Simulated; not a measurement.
Reactions of `F[SiH2][SbH2]`.

Isolated molecules relaxed with PBE0-D4/def2-TZVP; ΔE leaves out vibrations. CCSD(T)/CBS is the MP2 limit (def2-TZVPP, def2-QZVPP) plus CCSD(T) − MP2 in def2-TZVPP, frozen cores. This one scheme is used for every species. Functionals use def2-TZVPP. Elements past krypton have def2 core potentials. For Sb outer-core shells are correlated without core-valence functions, which leaves a few kJ/mol of doubt a bond. One conformer a species, not always the lowest.

| reaction | CCSD(T)/CBS(def2) (kJ/mol) |
| --- | --- |
| `F[SiH2][SbH2]` + `O=CO` → `O=CO[SiH2]F` + `[SbH3]` | -66 |
| `F[SiH2][SbH2]` + `COCCOC` → `COC[SiH2]F` + `CO[CH2][SbH2]` | 55 |
| `F[SiH2][SbH2]` + `N[SiH3]` → `[SiH3][NH][SbH2]` + `F[SiH3]` | ? |
| `F[SiH2][SbH2]` + `C=NB(O)F` → `C=N[SiH2][SbH2]` + `OB(F)F` | 1 |
| `F[SiH2][SbH2]` + H₂ → `[SbH3]` + `F[SiH3]` | 11 |

(1) Fill in the missing values. (Best estimate.)

Largest T1 diagnostic: 0.016, for `O=CO`.

## Answers

(1) The calculation gave: `F[SiH2][SbH2]` + `N[SiH3]` → `[SiH3][NH][SbH2]` + `F[SiH3]`: +36.9 kJ/mol.

Wall-clock times of runs on species here: PBE0-D4/def2-TZVP vibrational analysis (11 runs), 0.15 s to 2.7 min each. They ran on 2 to 4 threads of various AMD EPYC, Arm Neoverse and Intel Xeon processors (where recorded), plus one NVIDIA H100 GPU for one of the runs. Some shared hosts and GPUs; development build.
